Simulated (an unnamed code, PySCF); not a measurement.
diethyl ether (C4H10O), SMILES O(CC)CC. Atoms are numbered in the order given.

```xyz
15

C      2.2941     0.4244    -0.1385
C      0.8062     0.6715    -0.0686
O      0.1780    -0.4959     0.3811
C     -1.1990    -0.3813     0.6100
C     -2.0348    -0.3441    -0.6577
H      2.6845     0.1466     0.8517
H      2.5132    -0.3999    -0.8333
H      2.8236     1.3238    -0.4859
H      0.5854     1.5136     0.6217
H      0.4274     0.9757    -1.0652
H     -1.4109     0.5141     1.2316
H     -1.4785    -1.2609     1.2114
H     -3.1073    -0.3528    -0.4099
H     -1.8177    -1.2227    -1.2839
H     -1.8419     0.5585    -1.2571
```
Charge 0, spin multiplicity 1.

Geometry optimised at PBE0-D3(BJ)/def2-SVP. Other conformers were not sampled.

Two levels are set side by side: PBE-D3(BJ)/def2-SVP (unnamed code) and PBE0-D3(BJ)/def2-SVP (unnamed code). Each level has its own optimised geometry; the coordinates shown are those of the second. Frequencies come from the Hessian of PySCF at each geometry. Differences are taken from unrounded values.

| quantity | PBE0-D3(BJ) | PBE-D3(BJ) | PBE-D3(BJ) minus PBE0-D3(BJ) |
|---|---|---|---|
| mean bond length (Å) | 1.204 | 1.214 | 0.010 |
| bond C1–C2 (Å) | 1.510 | 1.519 | 0.009 |
| bond C2–O3 (Å) | 1.400 | 1.415 | 0.015 |
| bond O3–C4 (Å) | 1.401 | 1.416 | 0.015 |
| bond C4–C5 (Å) | 1.519 | 1.528 | 0.010 |
| bond C1–H6 (Å) | 1.100 | 1.108 | 0.008 |
| bond C1–H7 (Å) | 1.100 | 1.108 | 0.008 |
| bond C1–H8 (Å) | 1.100 | 1.108 | 0.008 |
| bond C2–H9 (Å) | 1.111 | 1.121 | 0.010 |
| bond C2–H10 (Å) | 1.109 | 1.118 | 0.010 |
| bond C4–H11 (Å) | 1.110 | 1.120 | 0.010 |
| bond C4–H12 (Å) | 1.102 | 1.110 | 0.009 |
| bond C5–H13 (Å) | 1.101 | 1.109 | 0.008 |
| bond C5–H14 (Å) | 1.101 | 1.109 | 0.008 |
| bond C5–H15 (Å) | 1.101 | 1.109 | 0.008 |
| highest harmonic wavenumber (cm⁻¹) | 3167 | 3078 | -90 |
| mean harmonic wavenumber (cm⁻¹) | 1542 | 1490 | -52 |
| zero-point energy (kcal/mol) | 85.97 | 83.06 | -2.91 |

GGA bonds tend to be longer and softer than those of functionals with exact exchange. Differences between two approximate levels are no errors against the true value.
